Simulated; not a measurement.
Db+, configuration [Rn] 5f14 6d2 7s2. Method: scalar-relativistic Kohn-Sham, LDA (Slater exchange, VWN5 correlation), spin-polarised, spherical densities, point nucleus; open shells are filled with parallel spins first (spin-orbit coupling, left out, can overturn this in heavy ions); hard spherical wall at 4 bohr; computed with a radial shooting solver on a logarithmic mesh with Libxc functionals.

Radial electron density D(r) = 4 pi r^2 rho(r):

```
   r/bohr * D(r) (the largest magnitude, 215, reaches the edge; | marks zero)
0.0009822 |           *
 0.001134 |             *
   0.0013 |               *
 0.001501 |                 *
 0.001733 |                    *
 0.002002 |                       *
 0.002312 |                          *
  0.00267 |                             *
 0.003083 |                               *
 0.003561 |                                  *
 0.004113 |                                     *
  0.00475 |                                      *
 0.005485 |                                        *
 0.006335 |                                        *
 0.007258 |                                        *
 0.008382 |                                      *
  0.00968 |                                     *
  0.01118 |                                   *
  0.01291 |                                  *
  0.01491 |                                  *
  0.01722 |                                    *
  0.01989 |                                       *
  0.02297 |                                            *
  0.02652 |                                                 *
  0.03063 |                                                     *
  0.03538 |                                                      *
  0.04086 |                                                    *
  0.04681 |                                                *
  0.05406 |                                            *
  0.06243 |                                           *
   0.0721 |                                             *
  0.08327 |                                                  *
  0.09616 |                                                     *
   0.1111 |                                                   *
   0.1283 |                                             *
   0.1481 |                                      *
   0.1711 |                                   *
   0.1976 |                                     *
   0.2282 |                                        *
   0.2635 |                                      *
   0.3019 |                               *
   0.3486 |                      *
   0.4026 |                *
    0.465 |              *
    0.537 |               *
   0.6202 |              *
   0.7163 |            *
   0.8272 |         *
   0.9553 |       *
    1.103 |     *
    1.274 |   *
    1.472 |  *
    1.686 | *
    1.947 |*
    2.249 |*
    2.597 |*
    2.999 *
    3.464 *
```

D(r) has 5 maxima, at r = 0.00628, 0.0345, 0.0993, 0.236, 0.541 bohr, and minima at 0.0138, 0.0614, 0.171, 0.469 bohr, inside which lie 1.79, 10.66, 30.33, 63.28 electrons.

Run time: the calculation behind this took 0.3 s (wall time) on one thread (processor not recorded).
